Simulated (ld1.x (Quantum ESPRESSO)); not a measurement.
thorium (Th), TM: configuration errors across variants

thorium, norm-conserving Troullier–Martins (Kleinman–Bylander form), made with ld1.x (Quantum ESPRESSO) 7.5 (PBE, scalar-relativistic). Core [Rn], reference 5f0 6d2 7s2 7p0. Waves: 7s (bound): rc 3.00 bohr; 7p (bound, empty): rc 4.20 bohr; 6d (bound): rc 3.40 bohr; 5f (bound, empty): rc 1.65 bohr. Local part: all-electron potential smoothed inside 4.15 bohr (lloc = -1). Core correction: Bessel-smoothed model core inside 0.80 bohr.

All-electron excitation energies from the reference (eV): (1) 5f0 6d2 7s1 7p0 6.886; (2) 5f0 6d2 7s0 7p0 19.069; (3) 5f0 6d1 7s0 7p0 37.887; (4) 5f0 6d2 7s0 7p1 10.900; (5) 5f0 6d3 7s1 7p0 1.418; (6) 5f0 6d2 7s0 7p2 6.686; (7) 5f1 6d2 7s0 7p0 7.956.

Errors AE − PS in meV (a dash: test not solved or not reliable):

```csv
change,(1),(2),(3),(4),(5),(6),(7),bound ghosts
base,-7.3,-65,-296,-16,-28,-35,-765,none
wave 5f (bound): rc 1.65 bohr becomes 5f (bound): rc 1.38 bohr,-7.3,-65,-296,-16,-28,-35,-779,none
wave 5f (bound): rc 1.65 bohr becomes 5f (bound): rc 1.56 bohr,-7.3,-65,-296,-16,-28,-35,-771,none
wave 5f (bound): rc 1.65 bohr becomes 5f (bound): rc 1.76 bohr,-7.3,-65,-296,-16,-28,-35,-752,none
wave 5f (bound): rc 1.65 bohr becomes 5f (bound): rc 2.02 bohr,-7.3,-65,-296,-16,-28,-35,-713,none
wave 5f (bound): rc 1.65 bohr becomes 5f (bound): rc 2.24 bohr,-7.3,-65,-296,-16,-28,-35,-662,none
wave 5f (bound): rc 1.65 bohr becomes 5f (bound): rc 2.44 bohr,-7.3,-65,-296,-16,-28,-35,-588,none
```

Problem. Give the same row for: wave 5f (bound): rc 1.65 bohr becomes 5f (bound): rc 1.16 bohr.

Solution. -7.3, -65, -296, -16, -28, -35, -785; bound ghosts: none.

Time and hardware: 8 timed runs behind this took 2.2 to 2.3 s of wall time each (median 2.3 s), on one thread (processor not recorded).
